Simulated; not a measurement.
The numbers below are computed, except where a source is named.
Numerical settings for the francium ion Fr+, [Rn]. Code: a radial shooting solver on a logarithmic mesh with Libxc functionals. Model: scalar-relativistic Kohn-Sham, PBE, spin-polarised, spherical densities, finite nucleus; Fermi nuclear charge, rms radius 5.6951 fm. The defaults (mesh step 0.008 in ln r, mesh end at 40 bohr or more with all orbitals vanishing there, Anderson mixing 0.5 over 9 steps, residual threshold near 1e-9 with the energy settled to 1e-9 hartree or 1e-11 of itself, here a cap of 82 iterations) give E = -24248.252 hartree and 6p at -17.418 eV in 14 iterations. Run on one thread of a shared host, so times are rough (Arm Neoverse N1): 0.39 s of CPU time, 0.39 s wall, 14 iterations on 2360 mesh points. Changes against that run (0 stands for a change within the tolerance of the run):

| setting | iterations | converged | E (mhartree) | e(6p) (meV) | CPU (s) |
|---|---|---|---|---|---|
| mesh step in ln r 0.003 | 17 | yes | 0 | 0 | 1.1 |
| mesh step in ln r 0.02 | 14 | yes | +0.00128 | 0 | 0.18 |
| mesh step in ln r 0.12 | 4 | no | diverged | - | 0.02 |
| mesh end (bohr) 12 | 14 | yes | 0 | +0.00321 | 0.37 |
| mesh end (bohr) 1 | 14 | level above zero | +4.45e+05 | +1.2e+06 | 0.31 |
| residual threshold 0.01 | 10 | yes | 0 | -0.0225 | 0.31 |
| residual threshold 1e-05 | 10 | yes | 0 | -0.0225 | 0.31 |
| mixing 2.5 | 22 | yes | 0 | 0 | 0.54 |
| linear mixing, mixing 0.2 | 82 | no | 0 | 0 | 1.6 |
| linear mixing, mixing 0.05 | 82 | no | -14.3 | -78.8 | 2 |
| mixing history 20 | 20 | yes | 0 | 0 | 0.49 |
| iteration cap 3 | 3 | no | -203 | -633 | 0.11 |

Settled on a wrong energy, with an occupied level pushed above zero by the early mesh end: mesh end (bohr) 1 (+445 hartree). Apart from these: no run marked as converged misses the energy by more than 1 mhartree. A mesh that ends early acts as a hard wall.
